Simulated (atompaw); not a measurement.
# tantalum (Ta): PAW (atompaw) pseudisation with PBE, scalar-relativistic reference atom.

- Element: tantalum (Ta)
- Generator: atompaw 4.2.0.5
- Type: PAW
- Functional: PBE
- Relativity: scalar-relativistic
- Frozen core: [Xe] 4f14
- Valence charge: 5
- Reference configuration: 5d3 6s1.75 6p0.25
- Partial waves: 6s (bound); 6s channel at 2.2 Ry; 6p (bound); 6p channel at 0.2 Ry; 5d (bound); 5d channel at 0.2 Ry
- Local potential: bessel scheme, radius 2.50 bohr
- Core correction: smooth core density matched at 2.60 bohr
- Augmentation charge: sinc compensation charge, radius 2.80 bohr; PAW radius 3.00 bohr; waves and projectors: bloechl

Problem. Is a potential produced?

Solution. No. atompaw 4.2.0.5 stopped with "atompaw: The overlap operator has at least one negative eigenvalue!": the overlap operator built from these waves and projectors is not positive definite.

Time and hardware: the atompaw run behind this lasted 17 s of wall time on one thread (processor not recorded).
